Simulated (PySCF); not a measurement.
C$_{2}$H$_{6}$Mg, charge +1, doublet, at a GFN2-xTB geometry (such geometries of metal compounds can be far from the true shape) (a state made from the parent by changing its charge; the spin is typed, not shown lowest).

Input for PySCF:
```python
from pyscf import gto, scf, dft, solvent

mol = gto.M(
    atom='''
Mg    0.001733   -0.015998   -0.000812
C     1.675376    0.260918   -1.378819
H     2.354914   -0.572116   -1.199500
H     2.115239    1.225106   -1.124429
H     1.245620    0.245385   -2.380302
C    -1.677399   -0.242241    1.379767
H    -2.165251   -1.178956    1.110626
H    -2.315765    0.626264    1.218395
H    -1.243411   -0.265778    2.379267
''',
    basis='6-31+g*',
    charge=1,
    spin=1,
    verbose=4,
)

mf = dft.UKS(mol)
mf.xc = 'pbe'
mf.kernel()
```

Task: What is the computed nuclear repulsion energy (PySCF with PBE/6-31+G*)?

Result: 77.4760 Eh

Task: What is the computed total energy (PBE/6-31+G*)?

Result: -279.3255 Eh

Task: What is the computed HOMO energy (PBE/6-31+G*)?

Result: -11.90 eV

Task: What is the computed number of basis functions (PBE/6-31+G*)?

Result: 70

These values belong to the state on which the SCF converged, which isn't shown to be the lowest.
